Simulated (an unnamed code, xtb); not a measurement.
One start relaxed at several levels (xtb for GFN2-xTB, else the unnamed code in def2-TZVP; the unnamed code runs restricted): C2H10Ge2 (intended: SMILES [CH3][GeH]([CH3])[GeH3]), flat 2D drawing with 0.05 A of noise.

```xyz
14

C     -1.3973     0.3375     0.4593
Ge     0.5657    -0.0736    -0.1481
C      0.3676     1.4349    -1.5706
Ge     0.6540    -1.6931     1.2201
H     -1.5835     1.1599    -0.3211
H     -1.4970    -0.4591     1.0923
H     -2.5619     0.4875     0.6493
H      2.1097    -0.4152    -0.6178
H     -0.5584     1.7328    -1.3705
H      1.5424     1.2918    -1.9709
H      0.4512     2.2874    -2.3716
H      2.1154    -1.9114     0.9000
H     -0.8698    -1.4252     1.7319
H      0.6618    -2.7543     2.3176
```
Charge 0, spin multiplicity 1.

Bonds are judged by distance (1.2 times the sum of covalent radii, 1.32 for bridging hydrogen, 1.5 where pieces are held stiffly; atoms across a flat four-ring of two O, N, S or halogen bridges, and doubly bridged s-block atoms, are not joined).

| level | first stationary point | lowering from it (kcal/mol) | final structure | point group | C–Ge bonds (Å) | Ge–Ge bonds (Å) | C–H bonds (Å) | lowest mode (cm⁻¹) | rough cost (core-s, shared machine) |
|---|---|---|---|---|---|---|---|---|---|
| GFN2-xTB | minimum of the loosely bound pieces | 0.0 | complex of C2H8Ge2 + H2 (closest contact Ge···H 2.8 Å), [CH3][Ge]([CH3])=[GeH2].[H][H] | C1 | 2.031 to 2.033 | 2.513 | 1.088 to 1.089 | 31 | - |
| B3LYP (VWN5)-D3(BJ) | minimum | 0.0 | same bonds | Cs | 1.973 | 2.441 | 1.090 to 1.091 | 71 | 900 |

GFN2-xTB: Another start of this set ends 22.6 kcal/mol lower at this level (the intended structure, SMILES [CH3][GeH]([CH3])[GeH3]; Cs).
GFN2-xTB: Distances between the pieces and their soft modes are only loosely converged.
